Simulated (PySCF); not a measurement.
Mean harmonic wavenumber (cm⁻¹) of eight silicon and germanium compounds: PBE-D3(BJ) beside B3LYP-D3(BJ), computed with PySCF for isolated molecules in the bases named; differences from unrounded values. The eight are the first of their class met in an unordered collection, after screening for sound electronic states; none was chosen by its value. Each level has its own optimised geometry.

```tsv
molecule	basis	B3LYP-D3(BJ)	PBE-D3(BJ)	difference
C2H9NSi2, SMILES [SiH3]N1C[SiH2]C1	def2-SVP	1242	1205	-37
C3H5NOSi, SMILES N#CC[SiH2]C=O	def2-SVP	1156	1118	-38
C₂H₄Cl₂Si, SMILES C=C[SiH](Cl)Cl	def2-SVP	1146	1113	-33
Si(H)(Cl)(Me)2 (C₂H₇ClSi), SMILES C[SiH](C)Cl	def2-SVP	1359	1325	-34
N-methyl-N-silylethenamine (C3H9NSi), SMILES C=CN(C)[SiH3]	def2-SVP	1364	1325	-40
ClH5OSi2, SMILES O[Si@@H]([SiH3])Cl	def2-SVP	1036	1003	-32
Si(F)(Me)3 (C₃H₉FSi), SMILES C[Si](C)(C)F	def2-SVP	1374	1341	-33
CH₉NO₂Si₂, SMILES CN[SiH2]O[SiH2]O	def2-SVP	1227	1192	-35
```

PBE-D3(BJ) lies below B3LYP-D3(BJ) in 8 and above it in 0 of the eight; the mean signed difference is -35 and the largest -40 cm⁻¹.
